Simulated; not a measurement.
C3H9OSi, charge +1, singlet, at a GFN2-xTB geometry (a state made from the parent by changing its charge); SVWN5/aug-cc-pVDZ.

The input:
Input:
```yaml
crystal:
  periodic: [false, false, false]
  atoms:
    - {symbol: C, position_ang: [2.19090176, -0.87142099, 0.22398018]}
    - {symbol: O, position_ang: [1.08955479, 0.01458566, 0.21356373]}
    - {symbol: Si, position_ang: [-0.45273702, 0.16136378, -0.04972448]}
    - {symbol: C, position_ang: [-0.92834794, 1.93863892, 0.29234479]}
    - {symbol: C, position_ang: [-1.51413006, -1.28016632, -0.61479733]}
    - {symbol: H, position_ang: [2.20341066, -1.48596167, -0.67462738]}
    - {symbol: H, position_ang: [2.13813902, -1.50946644, 1.10565763]}
    - {symbol: H, position_ang: [3.09467653, -0.26486022, 0.26786336]}
    - {symbol: H, position_ang: [-1.37996895, 2.40672912, -0.58092587]}
    - {symbol: H, position_ang: [-1.65873895, 2.00819984, 1.09705599]}
    - {symbol: H, position_ang: [-0.05426394, 2.52734936, 0.57817808]}
    - {symbol: H, position_ang: [-1.41579209, -2.13699941, 0.05622657]}
    - {symbol: H, position_ang: [-1.22447893, -1.62162649, -1.61135523]}
    - {symbol: H, position_ang: [-2.57164617, -1.02145209, -0.65960617]}
basis:
  gaussian:
    orbitals: aug-cc-pVDZ
    point_charges:
      - {charge: 1.0, position_ang: [1.5966, 3.0832, 4.9874]}
hamiltonian:
  xc: {name: SVWN5}
total_charge: 1
```

**Question.** Write the output that the program gives for this input, abridged.

**Answer.** 
```
Functional definition: SVWN5
1782 factors; their error is unknown
mean field evaluation 1: about -13061.9378 eV, gradient 1.3e2 eV
mean field evaluation 2: about -12974.0110 eV, gradient 2.1e2 eV
mean field evaluation 4: about -13096.7090 eV, gradient 1.3e1 eV
mean field evaluation 8: about -13097.1430 eV, gradient 1.9e-1 eV
mean field evaluation 16: about -13097.0756 eV, gradient 8.2e-5 eV
mean field -13097.07564177 eV, -481.3086523182 hartree, gradient 8.7e-5 eV, S^2 0.000000; 0 other end points of the search recorded, 0 dependent functions left out
reference -13097.07572288 eV, -481.3086552990 hartree; 24, 24 occupied and 176, 176 virtual orbitals, 1782 factors
Total energy: -13097.07572288 eV, -481.3086552990 hartree
```
